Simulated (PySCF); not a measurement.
**Ionisation energy along the 14-electron series**

Calculated with PySCF 2.14 and a two-component X2C-1e Hamiltonian (Gaussian nucleus, no Breit or QED terms), each ion in its own even-tempered basis scaled to its charge; GMP2 freezes 1s2 and drops the highest virtual spinors. Values in eV. NIST values: (m) measured, (s) semi-empirical, (t) theoretical.

```
    ion  configuration  GHF (spin-free)  GMP2 (spin-free)  GHF (screened spin-orbit)  GMP2 (screened spin-orbit)           NIST
Bi(69+)   [Ne] 3s2 3p2           8356.1            8357.0                     8793.4                      8795.1  8780 ± 50 (t)
Po(70+)   [Ne] 3s2 3p2           8598.1            8599.1                     9063.3                      9065.2  9050 ± 60 (t)
At(71+)   [Ne] 3s2 3p2           8844.1            8845.1                     9338.8                      9340.7  9330 ± 60 (t)
```

Between Z = 83 and Z = 85 the GMP2 (screened spin-orbit) value grows as Z to the power 2.53.
